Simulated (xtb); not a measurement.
The aim was a calculation of C2H6ClGe (SMILES [CH3][Ge]([CH3])[Cl]), doublet, geometry from GFN2-xTB, atoms displaced at random by about 0.06 Å a coordinate with xtb with GFN2-xTB.

Input for xtb:
```
$ xtb mol.xyz --gfn 2 --chrg 0 --uhf 1 --ohess --alpb c2 --json

# file mol.xyz
10

C     -1.52221974    -1.41401732    -0.21863322
Ge    -0.01388037    -0.22301271     0.47847152
C      1.76573757    -0.87167610    -0.29777163
Cl    -0.14865464     1.69025963    -0.66626686
H     -2.53560924    -0.91637509    -0.02508770
H     -1.44227385    -2.41454959     0.17144912
H     -1.41927224    -1.54884434    -1.28189954
H      1.76367652    -1.15905584    -1.24236982
H      2.66027899    -0.20934226    -0.01647361
H      2.01392680    -1.70846714     0.21383368
```

It wrote (shortened):

```
   ID    Z sym.   atoms
    1    6 C      1, 3
    2   32 Ge     2
    3   17 Cl     4
    4    1 H      5-10

           -------------------------------------------------
          |                Calculation Setup                |
           -------------------------------------------------

########################################################################
[ERROR] Program stopped due to fatal error
-2- Could not setup defaults
-1- solv_model_loadInternalParam: solvent: 'c2' is not parametrized
########################################################################
```

Task: Find the mistake and give the fix.

Result: The solvent name is misspelt. The program stops before any SCF cycle: `-1- solv_model_loadInternalParam: solvent: 'c2' is not parametrized`. Mend: a solvent from the ALPB list, or none as in the mended run.
```diff
-$ xtb mol.xyz --gfn 2 --chrg 0 --uhf 1 --ohess --alpb c2 --json
+$ xtb mol.xyz --gfn 2 --chrg 0 --uhf 1 --ohess --json
```
The mended run converges to -13.82702 Eh.
